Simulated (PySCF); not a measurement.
Delta-SCF ions had no search for a lower state. Excitations are Tamm–Dancoff values on a coarser integration grid. The basis has no diffuse functions, so Rydberg states are missing or too high.

Cartesian coordinates (Å):
SMILES: C[SiH]1[SiH2][SiH2]1
```xyz
12

C      2.0608     0.0207     0.2036
Si     0.4100    -0.0175    -0.6828
Si    -1.4317    -1.1740     0.1490
Si    -1.4482     1.1603     0.0794
H      1.9081     0.0521     1.2836
H      2.6444    -0.8705    -0.0362
H      2.6319     0.9039    -0.0895
H      0.5187    -0.0608    -2.1655
H     -2.2879    -1.9714    -0.7646
H     -1.3327    -1.7725     1.5053
H     -1.3584     1.8398     1.3976
H     -2.3151     1.8898    -0.8798
```
Charge 0, spin multiplicity 1.

Problem. Give the T1 excitation (TDA), HOMO–LUMO gap, S1 oscillator strength, total energy, HOMO, vertical ionisation energy (Delta-SCF), S1–T1 gap (TDA) and S1 excitation (TDA) at the level PBE0-D3(BJ)/def2-TZVP run with PySCF.

Solution. 
```
Item                                           Value
--------------------------------------  ------------
T1 excitation (TDA)                          3.69 eV
HOMO–LUMO gap                                5.67 eV
S1 oscillator strength                         0.002
total energy                            -910.9982 Ha
HOMO                                        -6.68 eV
vertical ionisation energy (Delta-SCF)       8.46 eV
S1–T1 gap (TDA)                              0.61 eV
S1 excitation (TDA)                          4.30 eV
```
